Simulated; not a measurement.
Reaction (formal exchange of groups at the Si–O bond): `[SiH3][O][Mg][Cl]` + `N=CC[SiH3]` → `N=CC[SiH2][SiH3]` + `[OH][Mg][Cl]`

Program: an electronic-structure code. Geometries: PBE0-D4/def2-TZVP. ΔE: electronic, gas phase. CCSD(T)/CBS adds triple-zeta CCSD(T) − MP2 to the extrapolated MP2 energy (def2 sets, frozen cores). DFT in def2-TZVPP. B3LYP here is the variant with VWN-RPA as its local correlation; programs differ in this. For Mg outer-core shells are correlated without core-valence functions, which leaves a few kJ/mol of doubt a bond. Each species was taken in one conformer, which may not be the lowest.

```csv
level,ΔE (kcal/mol)
B3LYP-D4,27.6
SCS-MP2/def2-TZVPP,31.4
CCSD(T)/def2-TZVPP,28.6
HF/def2-QZVPP,36.4
```

Question: What does CCSD(T)/CBS give? (Best estimate.)

Answer: The calculation gave: +28.5 kcal/mol. The listed levels differ from it by -0.9, 2.9, 0.1, 7.9 kcal/mol.

Largest T1 diagnostic among the species: 0.013.

In def2-TZVPP, CCSD(T) changes the Hartree–Fock value by −7.0 kcal/mol (the triples alone add −0.9 kcal/mol) and MP2 changes it by −5.8 kcal/mol. From PBE to PBE0 (25 % exact exchange), in def2-TZVPP and without D4, ΔE moves by +1.9 kcal/mol. The D4 term adds −1.7 kcal/mol with B3LYP and −1.0 kcal/mol with PBE0; it sums over pairs of atoms, weighted by their polarisabilities, and B3LYP, whose exchange is more repulsive, gets the larger term.

CCSD(T)/CBS has its own doubt, a few kJ/mol and more with outer-core shells, so smaller differences from it don't rank the levels.

Wall times of runs on species here (4 to 14 atoms): PBE0-D4/def2-TZVPP single point (4 runs), 0.65 to 5.5 s each on 2 to 4 threads; CCSD(T)/def2-QZVPP single point, 20 s on 4 threads; PBE0-D4/def2-TZVP relaxation (4 runs), 11 to 53 s each on 2 to 4 threads; CCSD(T)/def2-TZVPP single point (4 runs), 2.3 s to 14 min each on 2 to 4 threads. They ran on Arm Neoverse V1 or Arm Neoverse V2 (where recorded). Some hosts were shared, so the times are rough. The program was a development build.
